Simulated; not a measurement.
Al(Cl)2(Me)(OH2) (CH5AlCl2O), SMILES O.[Cl][Al]([CH3])[Cl] (of its parts, which are bonded in the computed structure), neutral, multiplicity 1.

Coordinates come from a ωB97X-D3(BJ)/def2-SVP optimisation. The structure was generated by enumeration; whether it is a known compound was not checked.

Two levels are set side by side: PBE/def2-SVPD and PBE0/def2-SVPD. Energy differences of separate SCF runs at the same geometry; the states with an electron removed or added have multiplicity 2 and 2. Differences are taken from unrounded values.

```
quantity                            PBE0
---------------------------------  -----
vertical ionisation energy (eV)    10.34
vertical singlet–triplet gap (eV)   6.71
```

Q: What does PBE give, and how far is it from PBE0? (The exact figures need the calculation; the answer reports its results.)

A: 
```json
[
 {"quantity": "vertical ionisation energy (eV)", "PBE": "9.91", "PBE minus PBE0": "-0.43"},
 {"quantity": "vertical singlet–triplet gap (eV)", "PBE": "6.05", "PBE minus PBE0": "-0.66"}
]
```
